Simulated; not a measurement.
Reactions of CH₆FGeN, SMILES `N[CH](F)[GeH3]`.

Calculated with an electronic-structure code (gas phase, PBE0-D4/def2-TZVP geometries, no zero-point term in ΔE). CCSD(T)/CBS is the MP2 limit (def2-TZVPP, def2-QZVPP) plus CCSD(T) − MP2 in def2-TZVPP, frozen cores. This one scheme is used for every species, atoms too. DFT in def2-TZVPP. Open shells (•) are unrestricted, without spin–orbit coupling. Spin–orbit coupling would lower the free atoms: a little for C, F; clearly for Ge. For Br, Ge outer-core shells are correlated without core-valence functions, so the limit isn't a true one: a few kJ/mol of doubt a bond, and 10 to 20 or more in all where bonds break to atoms. Scalar relativity is left out up to krypton. Each species was taken in one conformer, which may not be the lowest.

| reaction | PBE0-D4 (kcal/mol) | PBE-D4 (kcal/mol) | r2SCAN-D4 (kcal/mol) | CCSD(T)/CBS(def2) (kcal/mol) |
| --- | --- | --- | --- | --- |
| `N[CH](F)[GeH3]` + `CN[SiH2]O` → `C[N]([GeH3])[SiH2]O` + `NCF` | -9.1 | -7.9 | -8.9 | -10.3 |
| `N[CH](F)[GeH3]` + CH₃SH → `CSC(N)F` + GeH₄ | -0.7 | -0.8 | -1.2 | 0.3 |
| `N[CH](F)[GeH3]` + HBr → `F[CH]([GeH3])Br` + NH₃ | 4.8 | 4.1 | 4.3 | 3.4 |
| `N[CH](F)[GeH3]` → C• + F• + Ge• + 6 H• + N• | 771.5 | 788.4 | 773.6 | 775.9 |
| `N[CH](F)[GeH3]` → `[CH]F` + `[NH2][GeH3]` | 88.4 | 87.9 | 87.6 | 81.3 |

Largest T1 diagnostic: 0.018, for `[CH]F`.

Wall-clock times of runs on species here (2 to 14 atoms): PBE-D4/def2-TZVPP single point (12 runs), 0.4 to 4.6 s each on 2 to 4 threads, plus one NVIDIA H100 GPU for one of the runs; PBE0-D4/def2-TZVP vibrational analysis (8 runs), 3.5 s to 2.4 min each on 2 to 4 threads. They ran on various AMD EPYC, Arm Neoverse and Intel Xeon processors (where recorded). Some hosts and some GPUs were shared, and the program was a development build.
